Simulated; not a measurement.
`OCC[SiH2]Cl` + H₂ → `C[SiH2]Cl` + CH₃OH  (hydrogenolysis of a C–C bond)

Calculated with an electronic-structure code (gas phase, PBE0-D4/def2-TZVP geometries, no zero-point term in ΔE). CBS: MP2 limit from def2 TZ/QZ plus the TZ coupled-cluster correction, frozen cores. This one scheme is used for every species. DFT in def2-TZVPP. B3LYP here is the variant with VWN-RPA as its local correlation; programs differ in this. HSE06 is defined as in plane-wave codes. One conformer a species, not always the lowest.

```tsv
level	ΔE (kcal/mol)	difference from CCSD(T)/CBS
LDA (SPW92)	-11.4	2.1
PBE-D4	-12.8	0.7
revPBE-D4	-11.7	1.8
BLYP-D4	-13.3	0.2
B97M-V	-15.1	-1.6
PBE0-D4	-13.8	-0.3
B3LYP-D4	-14.2	-0.7
r2SCANh-D4	-13.8	-0.3
r2SCAN0-D4	-14.2	-0.7
HSE06-D4	-13.8	-0.3
BHLYP-D4	-15.3	-1.8
CAM-B3LYP-D4	-14.6	-1.1
ωB97X-V	-13.7	-0.2
ωB97M-V	-13.7	-0.2
B2PLYP	-15.4	-1.9
PBE-QIDH	-14.3	-0.8
revPBE	-15.8	-2.3
BLYP	-16.7	-3.2
r2SCAN	-14.0	-0.5
PBE0	-15.3	-1.8
B3LYP	-16.9	-3.4
r2SCANh	-14.3	-0.8
HSE06	-15.2	-1.7
BHLYP	-17.4	-3.9
CAM-B3LYP	-16.2	-2.7
LC-ωPBE	-15.3	-1.8
HF/def2-SVP	-19.0	-5.5
MP2/def2-SVP	-12.3	1.2
CCSD/def2-SVP	-14.0	-0.5
HF/def2-TZVPP	-19.5	-6.0
MP2/def2-TZVPP	-12.8	0.7
SCS-MP2/def2-TZVPP	-14.0	-0.5
CCSD/def2-TZVPP	-14.8	-1.3
CCSD(T)/def2-TZVPP	-13.6	-0.1
HF/def2-QZVPP	-19.6	-6.1
MP2/def2-QZVPP	-12.7	0.8
SCS-MP2/def2-QZVPP	-14.0	-0.5
HF/CBS(def2)	-19.6	-6.1
MP2/CBS(def2)	-12.6	0.9
CCSD/CBS(def2)	-14.7	-1.2
CCSD(T)/CBS	-13.5	0
```

Largest T1 diagnostic among the species: 0.010.

From PBE to PBE0 (25 % exact exchange), in def2-TZVPP and without D4, ΔE moves by −0.8 kcal/mol. The D4 term adds +2.6 kcal/mol with B3LYP and +1.5 kcal/mol with PBE0; it sums over pairs of atoms, weighted by their polarisabilities, and B3LYP, whose exchange is more repulsive, gets the larger term. In def2-TZVPP, CCSD(T) changes the Hartree–Fock value by +5.8 kcal/mol (the triples alone add +1.2 kcal/mol) and MP2 changes it by +6.7 kcal/mol.

CCSD(T)/CBS has its own doubt, a few kJ/mol and more with outer-core shells, so smaller differences from it don't rank the levels.

Wall-clock times of runs on species here (2 to 12 atoms): CCSD(T)/def2-SVP single point (4 runs), 0.1 to 11 s each; PBE0-D4/def2-TZVPP single point (4 runs), 0.05 to 3.6 s each; B3LYP-D4/def2-TZVPP single point (4 runs), 0.1 to 6 s each; wB97X-V/def2-TZVPP single point (4 runs), 0.15 to 9 s each; PBE0-D4/def2-TZVP relaxation (4 runs), 0.15 to 22 s each; PBE0-D4/def2-TZVP vibrational analysis (4 runs), 0.15 s to 3.6 min each. They ran on 2 to 4 threads of Arm Neoverse V1 (where recorded). Some hosts were shared with other jobs. The program was a development build.
